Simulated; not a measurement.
Consider the substitution at a C–N bond: `NC1O[SiH2]1` + `CBO` → `CBOC1O[SiH2]1` + NH₃.

Program: an electronic-structure code. Geometries: PBE0-D4/def2-TZVP. ΔE: electronic, gas phase. CBS: MP2 limit from def2 TZ/QZ plus the TZ coupled-cluster correction, frozen cores. This one scheme is used for every species. Functionals use def2-TZVPP. B3LYP here is the variant with VWN-RPA as its local correlation; programs differ in this. One conformer a species, not always the lowest.

`NC1O[SiH2]1`:

Z-matrix (Å, degrees):
```
C
O 1 1.516
Si 1 1.812 2 58.8
N 1 1.399 2 117.7 3 -117.7
H 1 1.088 2 108.6 3 113.7
H 3 1.481 1 123.8 2 101.5
H 3 1.483 1 120.6 2 -102.0
H 4 1.013 1 112.6 2 -68.1
H 4 1.010 1 113.9 2 57.3
```

`CBO`:

Cartesian coordinates in Å:
```
C 0.963 0.114 -0.269
B -0.550 0.153 0.101
O -1.162 -0.981 0.527
H 1.414 -0.872 -0.145
H 1.520 0.835 0.341
H 1.107 0.439 -1.305
H -1.199 1.167 0.021
H -2.092 -0.854 0.730
```

`CBOC1O[SiH2]1`:

```xyz
13

C     1.133    1.229    1.958
B     0.729    0.011    1.077
O    -0.032    0.210   -0.029
C    -0.410   -0.844   -0.846
O     0.060   -0.689   -2.197
Si   -1.609   -0.589   -2.190
H     0.767    2.183    1.576
H     0.760    1.092    2.980
H     2.223    1.280    2.052
H     1.057   -1.119    1.342
H    -0.149   -1.814   -0.421
H    -2.193    0.744   -2.446
H    -2.336   -1.694   -2.854
```

NH₃:

Z-matrix (Å, degrees):
```
N
H 1 1.013
H 1 1.013 2 107.1
H 1 1.013 2 107.1 3 -114.5
```

```tsv
level	ΔE (kJ/mol)	difference from CCSD(T)/CBS
PBE-D4	21.2	2.0
PBE0-D4	20.7	1.5
B3LYP-D4	18.6	-0.6
B2PLYP	21.2	2.0
r2SCAN	21.0	1.8
MP2/def2-TZVPP	22.5	3.3
SCS-MP2/def2-TZVPP	21.1	1.9
CCSD/def2-TZVPP	18.8	-0.4
HF/def2-QZVPP	17.4	-1.8
MP2/def2-QZVPP	22.7	3.5
CCSD(T)/CBS	19.2	0
```

Largest T1 diagnostic among the species: 0.015.

CCSD(T)/CBS has its own doubt, a few kJ/mol and more with outer-core shells, so smaller differences from it don't rank the levels.

Wall-clock times of runs on species here (4 to 13 atoms): PBE-D4/def2-TZVPP single point (4 runs), 1.1 to 4.3 s each; B3LYP-D4/def2-TZVPP single point (4 runs), 0.83 to 9.5 s each; MP2/def2-QZVPP single point (3 runs), 9 to 44 s each; CCSD(T)/def2-TZVPP single point (4 runs), 1.6 s to 11 min each. They ran on 2 to 4 threads of various AMD EPYC, Arm Neoverse and Intel Xeon processors (where recorded). Some hosts were shared with other jobs. The program was a development build.
